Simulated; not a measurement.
Question: Charge is removed step by step from the 5d down level of Tl, starting from [Xe] 4f14 5d(up 5, down 5) 6s2 6p1. Method: scalar-relativistic Kohn-Sham, PBE, spin-polarised, spherical densities, finite nucleus; open shells are filled with parallel spins first (spin-orbit coupling, left out, can overturn this in heavy ions); Fermi nuclear charge, rms radius 5.4759 fm; computed with a radial shooting solver on a logarithmic mesh with Libxc functionals. At the starting occupation the eigenvalue is -15.394 eV. Estimate the energy to remove one whole electron from this level, the eigenvalue at the end, and how far E(n) bends from a straight line.

Answer: Delta-SCF 20.962 eV; final eigenvalue -26.869 eV; the deviation from the straight line is -1.437 eV at 0.5 electron removed, the largest on the grid computed. Slater's transition state (half an electron removed) gives 20.886 eV. Integrating minus the eigenvalue over the occupation (Janak's theorem) gives 20.967 eV. In this scalar-relativistic scheme the density is built from large components alone, so the theorem holds only approximately. The mean slope of the eigenvalue, de/dn, is 11.5 eV per electron.

Time and hardware: 5 timed runs behind this took 0.3 to 0.36 s of wall time each (median 0.33 s), on one thread of Intel Xeon Platinum 8488C. The hosts were shared with other jobs.
